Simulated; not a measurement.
All-electron atom: the mendelevium ion Md4+ in [Rn] 5f10 7s1 (not the ground configuration). Method: Dirac Kohn-Sham, PBE, spin-unpolarised, spherical densities, finite nucleus; open shells are shared between the two j in proportion to 2j + 1; Fermi nuclear charge, rms radius 5.89 fm (estimated from 0.836 A^(1/3) + 0.57 fm); computed with a radial shooting solver on a logarithmic mesh with Libxc functionals.

Spin-orbit splittings of the eigenvalues, e(l+1/2) - e(l-1/2), with zeta = 2 splitting/(2l+1) and mean radii in bohr:

| shell | occ. | splitting (eV) | zeta (eV) | <r> j=l-1/2 | <r> j=l+1/2 |
|---|---|---|---|---|---|
| 2p | 6 | 6158 | 4105 | 0.03877 | 0.05031 |
| 3p | 6 | 1453 | 968.8 | 0.1188 | 0.1394 |
| 3d | 10 | 277.0 | 110.8 | 0.1196 | 0.1255 |
| 4p | 6 | 396.3 | 264.2 | 0.2712 | 0.3103 |
| 4d | 10 | 69.95 | 27.98 | 0.3037 | 0.3148 |
| 4f | 14 | 19.56 | 5.587 | 0.2970 | 0.3023 |
| 5p | 6 | 103.9 | 69.28 | 0.5717 | 0.6526 |
| 5d | 10 | 15.48 | 6.190 | 0.7092 | 0.7360 |
| 5f | 10 | 2.505 | 0.7156 | 0.9626 | 0.9858 |
| 6p | 6 | 18.78 | 12.52 | 1.297 | 1.514 |

Timing: the calculation behind this needed 0.2 s of wall time on one thread (processor not recorded).
